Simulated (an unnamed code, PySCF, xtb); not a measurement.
Complex: GeH4 (SMILES [GeH4]) (first 5 atoms) with H4OSi (SMILES O[SiH3]); geometry from B3LYP-D3(BJ)/def2-TZVP, rigid monomers moved along the line of their centres of mass till Ge1···O6 is 2.93 Å.
(charge 0, multiplicity 1):
```csv
atom,x (Å),y (Å),z (Å)
Ge,0.3934,-0.3922,0.4431
H,-0.9029,-1.1927,0.6254
H,1.3711,-0.7001,1.5841
H,0.0843,1.1101,0.4010
H,1.0438,-0.8014,-0.8926
O,-0.8536,0.3802,2.9843
Si,-0.0801,0.2644,4.4426
H,-1.7555,0.7082,2.9632
H,0.0305,1.5880,5.1035
H,1.2629,-0.2647,4.1404
H,-0.7945,-0.6539,5.3631
```

Counterpoise-corrected where a basis set is named; no monomer relaxation. Rows marked so take none.

Cores are frozen in the correlated methods. Filled d and f shells under p-block atoms count as core. CBS(a, b) extrapolates the correlation energy as X⁻³ and adds the Hartree–Fock energy of set b. Rows in 6-31G*, LANL2DZ carry no dispersion term and start afresh at each structure (6-31G* with six Cartesian d functions); the Pople sets are all-electron and without relativity. LANL2DZ brings its own core potentials from Na on.

Run with the unnamed code (Gaussian orbitals); PySCF for 6-31G* rows, LANL2DZ rows, the dispersion terms; xtb for the GFN methods.

```tsv
level	interaction energy (kJ/mol)
GFN1-xTB	-30.3
PBE-D3(BJ)/def2-TZVPPD	-3.3
BP86/6-31G* (no counterpoise)	2.8
B3LYP/6-31G* (no counterpoise)	0.6
B3LYP/LANL2DZ (no counterpoise)	-2.4
wB97M-V/def2-TZVPPD	-4.3
MP2/def2-SVPD	-0.4
MP2/CBS(def2-SVPD, def2-TZVPPD)	-2.4
SCS-MP2/def2-SVPD	[?]
```

**Question.** Complete the blanks.

**Answer.** 
- SCS-MP2/def2-SVPD, interaction energy (kJ/mol): 2.1

The unnamed code is a quantum-chemistry and plane-wave program.
